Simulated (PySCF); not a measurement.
Species: C4H5FSe.
Bonds: F1–C2, C2–C3 (double), C3–Se4, Se4–C5, C5–C6, C2–C6. Hydrogens: H7 on C3; H8, H9 on C5; H10, H11 on C6.

All values: wB97X-D/def2-SVPD (PySCF, non-relativistic), on one gas-phase PBE0-D3(BJ)/def2-SVP geometry that isn't relaxed in the solvent. The solvent is an IEF-PCM continuum (Bondi radii, 1.10 Å for H, scaled by 1.2), and excitations are vertical TDDFT with non-equilibrium linear response and a frozen core. Specific hydrogen bonds and non-electrostatic terms are outside this model. Spin–orbit coupling is left out although an atom past zinc is present.

Gas-phase singlets (H = HOMO, L = LUMO):

```csv
state,E (eV),λ (nm),f,leading configurations
S1,4.021,308,0.001,"H→L 88%, H→L+5 8%"
S2,5.262,236,0.073,H→L+1 88%
S3,5.598,221,0.052,"H→L+2 78%, H→L+3 8%"
S4,5.768,215,0.026,H→L+3 83%
S5,6.426,193,0.047,H→L+4 96%
```

Q: How does the list change in chloroform (ε = 4.711)?

A: 
```json
{"state": "S1", "E (eV)": "4.091", "λ (nm)": "303", "f": "0.001", "leading configurations": "H→L 89%, H→L+5 8%", "change by rank (eV)": "+0.070"}
{"state": "S2", "E (eV)": "5.296", "λ (nm)": "234", "f": "0.105", "leading configurations": "H→L+1 73%, H→L+2 20%", "change by rank (eV)": "+0.034"}
{"state": "S3", "E (eV)": "5.586", "λ (nm)": "222", "f": "0.080", "leading configurations": "H→L+2 66%, H→L+1 15%, H→L+3 9%", "change by rank (eV)": "-0.012"}
{"state": "S4", "E (eV)": "5.777", "λ (nm)": "215", "f": "0.036", "leading configurations": "H→L+3 82%", "change by rank (eV)": "+0.009"}
{"state": "S5", "E (eV)": "6.429", "λ (nm)": "193", "f": "0.060", "leading configurations": "H→L+4 94%", "change by rank (eV)": "+0.003"}
```

Q: What are the lowest 5 singlets in water (ε = 78.36)?

A: 
```csv
state,E (eV),λ (nm),f,leading configurations,change by rank (eV)
S1,4.138,300,0.001,H→L 89%,+0.117
S2,5.335,232,0.098,"H→L+1 70%, H→L+2 24%",+0.073
S3,5.607,221,0.082,"H→L+2 64%, H→L+1 18%, H→L+3 8%",+0.009
S4,5.800,214,0.036,H→L+3 82%,+0.032
S5,6.439,193,0.058,H→L+4 94%,+0.013
```

Q: The ground-state energy changes by -0.173 eV from gas to water. By how much does the total energy of gas-phase S1 change?

A: E(S1) = E(S0) + excitation energy, so it changes by -0.173 + 0.117 = -0.056 eV: it is lowered less than the ground state, which is what a blue shift means. This is the vertical state, with the slow part of the continuum still set for S0.

Q: How do the frontier levels move from gas to water?

A: 
```json
{"orbital": "LUMO+2", "gas (eV)": "2.02", "solvent (eV)": "2.08", "change (eV)": "+0.06", "Löwdin shares, gas": "Se4 51 %, C3 15 %, C2 14 %, C6 5 %", "Löwdin shares, solvent": "Se4 29 %, C2 24 %, C3 24 %, C6 6 %"}
{"orbital": "LUMO+1", "gas (eV)": "1.87", "solvent (eV)": "1.90", "change (eV)": "+0.03", "Löwdin shares, gas": "Se4 47 %, C3 17 %, C2 14 %, C5 6 %", "Löwdin shares, solvent": "Se4 71 %, C3 9 %, C2 6 %, C5 5 %"}
{"orbital": "LUMO", "gas (eV)": "1.25", "solvent (eV)": "1.35", "change (eV)": "+0.10", "Löwdin shares, gas": "Se4 68 %, C5 10 %, C3 8 %", "Löwdin shares, solvent": "Se4 69 %, C5 10 %, C3 8 %"}
{"orbital": "HOMO", "gas (eV)": "-7.62", "solvent (eV)": "-7.65", "change (eV)": "-0.03", "Löwdin shares, gas": "Se4 54 %, C3 15 %, C2 14 %, C5 6 %", "Löwdin shares, solvent": "Se4 53 %, C3 15 %, C2 14 %, C5 6 %"}
{"orbital": "HOMO-1", "gas (eV)": "-10.41", "solvent (eV)": "-10.37", "change (eV)": "+0.04", "Löwdin shares, gas": "C3 31 %, Se4 28 %, C2 16 %, F1 6 %", "Löwdin shares, solvent": "Se4 30 %, C3 29 %, C2 15 %, C5 6 %"}
{"orbital": "HOMO-2", "gas (eV)": "-11.09", "solvent (eV)": "-11.00", "change (eV)": "+0.09", "Löwdin shares, gas": "Se4 52 %, C5 17 %, C3 11 %, C6 8 %", "Löwdin shares, solvent": "Se4 49 %, C5 18 %, C3 11 %, C6 8 %"}
{"orbital": "HOMO-3", "gas (eV)": "-12.03", "solvent (eV)": "-11.91", "change (eV)": "+0.12", "Löwdin shares, gas": "Se4 21 %, C3 19 %, F1 18 %, C5 17 %", "Löwdin shares, solvent": "Se4 20 %, C3 19 %, C5 18 %, F1 15 %"}
```

The HOMO–LUMO gap goes from 8.87 to 9.00 eV. Rows go by rank; for LUMO+1 and LUMO+2 the atom shares or the degeneracy differ between the runs, so the row needn't follow one orbital.

Note: wB97X-D ran without an empirical dispersion term, which enters the total energy and its gradient alone.

Time and hardware: 3 timed runs behind this (TDDFT wB97X-D/def2-SVPD; inputs of 11 atoms) needed 21 to 29 s of wall time each, on one thread of Intel Xeon Platinum 8488C. The hosts were shared with other jobs, which can slow a run.
